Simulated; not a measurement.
Ionisation ladder of praseodymium, from Pr22+ to Pr43+. Each ion is in the ground configuration listed by NIST, and IE = E(next ion) - E(this ion). Method: scalar-relativistic Kohn-Sham, r2SCAN, spin-polarised, spherical densities, finite nucleus; open shells are filled with parallel spins first (spin-orbit coupling, left out, can overturn this in heavy ions); meta-GGA in the generalised Kohn-Sham scheme; Fermi nuclear charge, rms radius 4.8919 fm; computed with a radial shooting solver on a logarithmic mesh with Libxc functionals.

| species | configuration | IE, Delta-SCF (eV) | <r> HOMO (bohr) | IE, NIST (eV) | kind | error (eV) |
|---|---|---|---|---|---|---|
| Pr22+ | [Kr] 4d1 | 661.26 | 0.612 | 663 | theory | -1.7 |
| Pr23+ | [Kr] | 813.70 | 0.591 | 803 | theory | +10.7 |
| Pr24+ | [Ar] 3d10 4s2 4p5 | 849.78 | 0.586 | 840 | theory | +9.8 |
| Pr25+ | [Ar] 3d10 4s2 4p4 | 884.98 | 0.582 | 880 | theory | +5.0 |
| Pr26+ | [Ar] 3d10 4s2 4p3 | 935.49 | 0.576 | 920 | theory | +15.5 |
| Pr27+ | [Ar] 3d10 4s2 4p2 | 972.97 | 0.572 | 985 | theory | -12.0 |
| Pr28+ | [Ar] 3d10 4s2 4p1 | 1009.5 | 0.567 | 1028 | theory | -18.5 |
| Pr29+ | [Ar] 3d10 4s2 | 1128.3 | 0.550 | 1124 | theory | +4.3 |
| Pr30+ | [Ar] 3d10 4s1 | 1172.0 | 0.546 | 1170 | semi-emp. | +2.1 |
| Pr31+ | [Ar] 3d10 | 2031.7 | 0.240 | 2019 | theory | +12.7 |
| Pr32+ | [Ar] 3d9 | 2121.8 | 0.237 | 2108 | theory | +13.8 |
| Pr33+ | [Ar] 3d8 | 2212.9 | 0.235 | 2202 | theory | +10.9 |
| Pr34+ | [Ar] 3d7 | 2304.8 | 0.233 | 2304 | theory | +0.8 |
| Pr35+ | [Ar] 3d6 | 2397.3 | 0.230 | 2400 | theory | -2.7 |
| Pr36+ | [Ar] 3d5 | 2528.0 | 0.227 | 2501 | theory | +27.0 |
| Pr37+ | [Ar] 3d4 | 2626.1 | 0.225 | 2628 | theory | -1.9 |
| Pr38+ | [Ar] 3d3 | 2725.0 | 0.223 | 2729 | theory | -4.0 |
| Pr39+ | [Ar] 3d2 | 2824.7 | 0.221 | 2838 | theory | -13.3 |
| Pr40+ | [Ar] 3d1 | 2925.0 | 0.219 | 2941 | theory | -16.0 |
| Pr41+ | [Ar] | 3271.7 | 0.245 | 3227 | theory | +44.7 |
| Pr42+ | [Ne] 3s2 3p5 | 3359.4 | 0.243 | 3319 | theory | +40.4 |
| Pr43+ | [Ne] 3s2 3p4 | 3445.2 | 0.242 | 3419 | theory | +26.2 |

Reference values: NIST Atomic Spectra Database (exp. = measured, semi-emp. = semi-empirical, theory = theoretical value adopted there). The ionisation energy per charge of the ion left behind rises most, in proportion, at Pr31+ ([Ar] 3d10), from 37.805 to 63.492 eV. Open shells are spherical and high-spin; term and fine-structure splittings are not resolved. Spin-orbit splitting is averaged out at the scalar-relativistic level.

Timing: 23 timed runs behind this took 0.09 to 0.18 s of wall time each (median 0.13 s), on one thread (processor not recorded).
